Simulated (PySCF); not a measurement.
Choosing a molecule for a target property.

Species are written as SMILES; each is one conformer at its optimised geometry, gas phase, non-relativistic unless stated. Electronic properties by PySCF.

Dipoles, sizes and rotational constants follow the conformer. The torsions of the flexible species, by atom-mapped SMILES:
- `[CH3:1][O:2][C:3](=[O:4])[c:5]1[cH:6][cH:7][s:8][cH:9]1`: C1–O2–C3–O4 0°, O2–C3–C5–C6 1°

Question: Wanted: dipole moment between 1 D and 2.3 D (PBE0/def2-SVPD) and HOMO–LUMO gap below 6.3 eV (PBE0/def2-SVPD), at PBE0-D3(BJ)/def2-SVP geometries. Which candidate meets both?
A. `[GeH4]`
B. `Brc1cnc2cnccn12`
C. `COC(=O)C1=CSC=C1`
D. `[CH3][Zn][N](C)C`
E. `[H][Ga]([H])([H])<-[C-]#[N+]C`

Answer: C. Computed values:
| species | dipole moment | HOMO–LUMO gap |
| --- | --- | --- |
| [GeH4] | 0.00 D | 9.85 eV |
| [CH3][Zn][N](C)C | 0.47 D | 5.51 eV |
| COC(=O)C1=CSC=C1 | 2.09 D | 5.98 eV |
| Brc1cnc2cnccn12 | 2.59 D | 5.06 eV |
| [H][Ga]([H])([H])<-[C-]#[N+]C | 7.50 D | 6.55 eV |

Question: Wanted: static isotropic polarisability between 80 au and 94 au (PBE0/def2-SVPD) and electronic spatial extent ⟨r²⟩ about the centre of nuclear charge below 1800 bohr² (PBE0/def2-SVPD), at PBE0-D3(BJ)/def2-SVP geometries. Which candidate meets both?
A. `COC(=O)c1ccsc1`
B. `[H][Ge]([H])([H])[H]`
C. `[H][Ga]([H])([H])<-[C-]#[N+]C`
D. `Brc1cnc2cnccn12`
E. `c12c(OCCO2)csc1`

Answer: E. Computed values:
```
                      species  static isotropic polarisability  electronic spatial extent ⟨r²⟩ about the centre of nuclear charge
         [H][Ge]([H])([H])[H]                          35.2 au                                                           80 bohr²
[H][Ga]([H])([H])<-[C-]#[N+]C                          70.6 au                                                          835 bohr²
              c12c(OCCO2)csc1                          92.5 au                                                         1258 bohr²
               COC(=O)c1ccsc1                          95.7 au                                                         1599 bohr²
              Brc1cnc2cnccn12                         111.4 au                                                         1962 bohr²
```

Timing: 6 timed runs behind this (TDDFT PBE0/def2-SVPD; inputs of 5 to 15 atoms) took 3.6 s to 10 min of wall time each (median 73 s), on one thread of Arm Neoverse V1 or Intel Xeon at 2.5 GHz (where recorded). Some hosts were shared, so the times are rough.
